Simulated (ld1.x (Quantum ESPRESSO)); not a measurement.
**Pseudopotential generation for copper (Cu): ultrasoft, PBE, scalar-relativistic.**

ld1.x (Quantum ESPRESSO) 7.5 was run on this input:

```
&input
   title='Cu', zed=29., rel=1, dft='PBE', iswitch=3,
   config='[Ar] 3d10 4s1 4p0',
   nld=3, rlderiv=4.25, eminld=-2.0, emaxld=5.0, deld=0.02
 /
 &inputp
   pseudotype=3, tm=.true., lloc=-1, rcloc=1.15,
   nlcc=.true., rcore=0.90,
   which_augfun='PSQ', rmatch_augfun=0.95,
   file_pseudopw='Cu.UPF', file_wfcaegen='ae.wfc', file_wfcncgen='nc.wfc', file_beta='beta', file_chi='chi', file_wfcusgen='us.wfc'
 /
6
4S  1  0   1.00   0.00  1.90  2.40  0.0
4S  1  0   0.00   0.25  1.90  2.40  0.0
4P  2  1   0.00   0.00  3.20  3.90  0.0
4P  2  1   0.00   2.35  3.20  3.90  0.0
3D  3  2  10.00   0.00  1.00  1.20  0.0
3D  3  2   0.00   0.05  1.00  1.20  0.0
 &test
   configts(1)='3d10 4s1 4p0'
 /
```

Command:

```bash
ld1.x < Cu.in > Cu.out
```

The program printed (shortened: banner, matrices, multipoles, cross overlaps and the repeated all-electron block are left out):

```
Program LD1 v.7.5
     --------------------------- All-electron run ----------------------------

     Cu
     scalar relativistic calculation

     atomic number is 29.00
     dft =PBE   lsd =0 sic =0 latt =0  beta=0.20 tr2=1.0E-14
     Exchange-correlation= PBE
                           (   1   4   3   4   0   0   0)
     mesh =1199 r(mesh) = 100.25372 a.u. xmin = -7.00 dx = 0.01250
     1 Ry =  13.60569312 eV, c = 137.03599908

     n l     nl                  e(Ry)          e(Ha)          e(eV)
     1 0     1S 1( 2.00)      -650.5489      -325.2745     -8851.1694
     2 0     2S 1( 2.00)       -78.0904       -39.0452     -1062.4738
     2 1     2P 1( 6.00)       -67.3965       -33.6983      -916.9763
     3 0     3S 1( 2.00)        -8.4305        -4.2153      -114.7030
     3 1     3P 1( 6.00)        -5.3024        -2.6512       -72.1430
     3 2     3D 1(10.00)        -0.3703        -0.1851        -5.0378
     4 0     4S 1( 1.00)        -0.3388        -0.1694        -4.6093
     4 1     4P 1( 0.00)        -0.0512        -0.0256        -0.6967

     final scf error:  5.3E-15 reached in  32 iterations

     Etot =   -3309.701531 Ry,   -1654.850765 Ha,  -45030.783357 eV

     Ekin =    3358.932341 Ry,    1679.466170 Ha,   45700.602648 eV
     Encl =   -7969.314771 Ry,   -3984.657386 Ha, -108428.051175 eV
     Eh   =    1435.751702 Ry,     717.875851 Ha,   19534.397054 eV
     Exc  =    -135.070802 Ry,     -67.535401 Ha,   -1837.731883 eV

     normalization and overlap integrals

     s(1S/1S) =  1.000000  <r> =   0.0521  <r2> =    0.0037  r(max) =   0.0341
     s(2S/2S) =  1.000000  <r> =   0.2352  <r2> =    0.0653  r(max) =   0.1960
     s(2P/2P) =  1.000000  <r> =   0.2064  <r2> =    0.0523  r(max) =   0.1585
     s(3S/3S) =  1.000000  <r> =   0.7119  <r2> =    0.5863  r(max) =   0.6112
     s(3P/3P) =  1.000000  <r> =   0.7494  <r2> =    0.6650  r(max) =   0.6189
     s(3D/3D) =  1.000000  <r> =   1.0474  <r2> =    1.5756  r(max) =   0.6036
     s(4S/4S) =  1.000000  <r> =   2.9362  <r2> =   10.2155  r(max) =   2.2710
     s(4P/4P) =  1.000000  <r> =   5.1791  <r2> =   33.4210  r(max) =   3.6517

     ------------------------ End of All-electron run ------------------------

     --------------------- Generating US pseudopotential ---------------------

      Generating local potential from pseudized AE potential:
      Matching radius rcloc =   1.1500

      Local pseudo, rcloc= 1.142 Estimated cut-off energy=    19.22 Ry

      Computing core charge for nlcc:

       r > 0.90 : true rho core
       r < 0.90 : rho core = a sin(br)/r    a=  14.71  b=   2.81

      Integrated core pseudo-charge :   6.97
      Wfc-us  4S rcutus= 2.417  Estimated cut-off energy=     7.72 Ry
      Wfc-us  4S rcutus= 2.417  Estimated cut-off energy=     8.90 Ry
      Wfc-us  4P rcutus= 3.887  Estimated cut-off energy=     4.98 Ry
      Wfc-us  4P rcutus= 3.887  Estimated cut-off energy=     5.85 Ry
      Wfc-us  3D rcutus= 1.200  Estimated cut-off energy=    79.87 Ry
      Wfc-us  3D rcutus= 1.200  Estimated cut-off energy=    82.54 Ry

     Q pseudized with Bessel functions
     Expected ecutrho=     452.5695 due to l1=  2   l2=  2

     ------------------- End of pseudopotential generation -------------------

     Computing logarithmic derivative in   4.26940
     Computing logarithmic derivative in   4.26940
     Computing the partial wave expansion
     R is outside the sphere for l=    0 j= 0.00
     R is outside the sphere for l=    0 j= 0.00
     R is outside the sphere for l=    1 j= 0.00
     R is outside the sphere for l=    1 j= 0.00
     R is outside the sphere for l=    2 j= 0.00
     R is outside the sphere for l=    2 j= 0.00

     ---------------------- Testing the pseudopotential ----------------------

     Cu
     scalar relativistic calculation

     atomic number is 29.00   valence charge is 11.00
     dft =PBE   lsd =0 sic =0 latt =0  beta=0.20 tr2=1.0E-14
     mesh =1199 r(mesh) = 100.25372 xmin = -7.00 dx = 0.01250

     n l     nl             e AE (Ry)        e PS (Ry)    De AE-PS (Ry)
     3 2     3D   1(10.00)       -0.37027       -0.37027        0.00000
     1 0     4S   1( 1.00)       -0.33878       -0.33878        0.00000
     2 1     4P   1( 0.00)       -0.05121       -0.05121        0.00000

     eps = 8.7E-15  iter =  7

     Etot =   -3309.701531 Ry,   -1654.850765 Ha,  -45030.783357 eV
     Etotps =  -113.894747 Ry,     -56.947373 Ha,   -1549.616974 eV

     Ekin =      61.596300 Ry,      30.798150 Ha,     838.060349 eV
     Encl =    -277.684852 Ry,    -138.842426 Ha,   -3778.094884 eV
     Ehrt =     100.353949 Ry,      50.176974 Ha,    1365.385028 eV
     Ecxc =     -33.934654 Ry,     -16.967327 Ha,    -461.704492 eV
     (Ecc =     -12.074946 Ry,      -6.037473 Ha,    -164.288006 eV)
     Epseu=      35.774511 Ry,      17.887256 Ha,     486.737025 eV

     ---------------------- End of pseudopotential test ----------------------
```

Note: ghost state, extra bound levels that the all-electron valence spectrum of the same l lacks: s at -165.0 eV. A true bound ghost makes a file unfit for plane-wave use.

Generation and configuration tests took about 1.7 s on one core of a shared server CPU.

Transferability test of the new file with ld1.x, input:

```
&input
   title='Cu', zed=29., rel=1, dft='PBE', iswitch=2,
   config='[Ar] 3d10 4s1 4p0'
 /
 &test
   file_pseudo='Cu.UPF', nconf=8,
   configts(1)='3d10 4s1 4p0',
   configts(2)='3d10 4s0 4p0',
   configts(3)='3d9 4s0 4p0',
   configts(4)='3d8 4s0 4p0',
   configts(5)='3d9 4s1 4p0',
   configts(6)='3d7 4s0 4p0',
   configts(7)='3d10 4s0 4p1',
   configts(8)='3d9 4s2 4p0'
 /
```

```bash
ld1.x < Cu.test.in > Cu.test.out
```

Pseudopotential blocks of its output, shortened (energy terms left out; the distinct warnings before each block abridged to one line each):

```
     ---------------------- Testing the pseudopotential ----------------------

     n l     nl             e AE (Ry)        e PS (Ry)    De AE-PS (Ry)
     3 2     3D   1(10.00)       -0.37027       -0.37027        0.00000
     1 0     4S   1( 1.00)       -0.33878       -0.33878        0.00000
     2 1     4P   1( 0.00)       -0.05121       -0.05121        0.00000

     eps = 8.7E-15  iter =  7

     Etot =   -3309.701531 Ry,   -1654.850765 Ha,  -45030.783357 eV
     Etotps =  -113.894747 Ry,     -56.947373 Ha,   -1549.616974 eV

     ---------------------- End of pseudopotential test ----------------------

          ---------------------- Testing the pseudopotential ----------------------

     n l     nl             e AE (Ry)        e PS (Ry)    De AE-PS (Ry)
     3 2     3D   1(10.00)       -1.00387       -1.00270       -0.00117
     1 0     4S   1( 0.00)       -0.87409       -0.87441        0.00033
     2 1     4P   1( 0.00)       -0.48142       -0.48200        0.00058

     eps = 8.1E-15  iter =  9

     Etot =   -3309.102669 Ry,   -1654.551334 Ha,  -45022.635421 eV
     Etotps =  -113.295640 Ry,     -56.647820 Ha,   -1541.465707 eV
     dEtot_ae =       0.598862 Ry
     dEtot_ps =       0.599107 Ry,   Delta E=      -0.000245 Ry

     ---------------------- End of pseudopotential test ----------------------

          ---------------------- Testing the pseudopotential ----------------------

     n l     nl             e AE (Ry)        e PS (Ry)    De AE-PS (Ry)
     3 2     3D   1( 9.00)       -2.17762       -2.18918        0.01156  !
     1 0     4S   1( 0.00)       -1.64243       -1.64319        0.00076
     2 1     4P   1( 0.00)       -1.12816       -1.13011        0.00195

     eps = 7.3E-15  iter =  8

     Etot =   -3307.534761 Ry,   -1653.767381 Ha,  -45001.302955 eV
     Etotps =  -111.724155 Ry,     -55.862078 Ha,   -1520.084568 eV
     dEtot_ae =       2.166770 Ry
     dEtot_ps =       2.170592 Ry,   Delta E=      -0.003822 Ry

     ---------------------- End of pseudopotential test ----------------------

          ---------------------- Testing the pseudopotential ----------------------

     n l     nl             e AE (Ry)        e PS (Ry)    De AE-PS (Ry)
     3 2     3D   1( 8.00)       -3.59499       -3.64494        0.04995  !
     1 0     4S   1( 0.00)       -2.53770       -2.54481        0.00710  !
     2 1     4P   1( 0.00)       -1.91536       -1.93149        0.01613  !

     eps = 3.2E-18  iter =  9

     Etot =   -3304.666857 Ry,   -1652.333428 Ha,  -44962.283127 eV
     Etotps =  -108.827800 Ry,     -54.413900 Ha,   -1480.677646 eV
     dEtot_ae =       5.034674 Ry
     dEtot_ps =       5.066947 Ry,   Delta E=      -0.032273 Ry

     ---------------------- End of pseudopotential test ----------------------

          ---------------------- Testing the pseudopotential ----------------------

     n l     nl             e AE (Ry)        e PS (Ry)    De AE-PS (Ry)
     3 2     3D   1( 9.00)       -1.38593       -1.39562        0.00969  !
     1 0     4S   1( 1.00)       -0.99920       -0.99883       -0.00036
     2 1     4P   1( 0.00)       -0.56486       -0.56528        0.00042

     eps = 9.6E-15  iter = 13

     Etot =   -3308.850568 Ry,   -1654.425284 Ha,  -45019.205425 eV
     Etotps =  -113.040254 Ry,     -56.520127 Ha,   -1537.991003 eV
     dEtot_ae =       0.850962 Ry
     dEtot_ps =       0.854493 Ry,   Delta E=      -0.003531 Ry

     ---------------------- End of pseudopotential test ----------------------

          Warning: n=2, l=1 expected 0 nodes, found 1
     ---------------------- Testing the pseudopotential ----------------------

     n l     nl             e AE (Ry)        e PS (Ry)    De AE-PS (Ry)
     3 2     3D   1( 7.00)       -5.21378       -5.33482        0.12104  !
     1 0     4S   1( 0.00)       -3.53893       -3.55980        0.02088  !
     2 1     4P   1( 0.00)       -2.81949       -2.89482        0.07533  !

     eps = 6.2E-16  iter =  7

     Etot =   -3300.278327 Ry,   -1650.139164 Ha,  -44902.574139 eV
     Etotps =  -104.356352 Ry,     -52.178176 Ha,   -1419.840496 eV
     dEtot_ae =       9.423204 Ry
     dEtot_ps =       9.538395 Ry,   Delta E=      -0.115192 Ry

     ---------------------- End of pseudopotential test ----------------------

          ---------------------- Testing the pseudopotential ----------------------

     n l     nl             e AE (Ry)        e PS (Ry)    De AE-PS (Ry)
     3 2     3D   1(10.00)       -0.52571       -0.52555       -0.00015
     1 0     4S   1( 0.00)       -0.44612       -0.44644        0.00031
     2 1     4P   1( 1.00)       -0.12603       -0.12595       -0.00009

     eps = 1.8E-15  iter = 14

     Etot =   -3309.397502 Ry,   -1654.698751 Ha,  -45026.646835 eV
     Etotps =  -113.590495 Ry,     -56.795248 Ha,   -1545.477418 eV
     dEtot_ae =       0.304029 Ry
     dEtot_ps =       0.304252 Ry,   Delta E=      -0.000223 Ry

     ---------------------- End of pseudopotential test ----------------------

          ---------------------- Testing the pseudopotential ----------------------

     n l     nl             e AE (Ry)        e PS (Ry)    De AE-PS (Ry)
     3 2     3D   1( 9.00)       -0.69958       -0.70894        0.00936  !
     1 0     4S   1( 2.00)       -0.42717       -0.42639       -0.00078
     2 1     4P   1( 0.00)       -0.08609       -0.08594       -0.00015

     eps = 5.1E-15  iter = 13

     Etot =   -3309.556741 Ry,   -1654.778371 Ha,  -45028.813395 eV
     Etotps =  -113.745873 Ry,     -56.872936 Ha,   -1547.591435 eV
     dEtot_ae =       0.144790 Ry
     dEtot_ps =       0.148874 Ry,   Delta E=      -0.004085 Ry

     ---------------------- End of pseudopotential test ----------------------
```
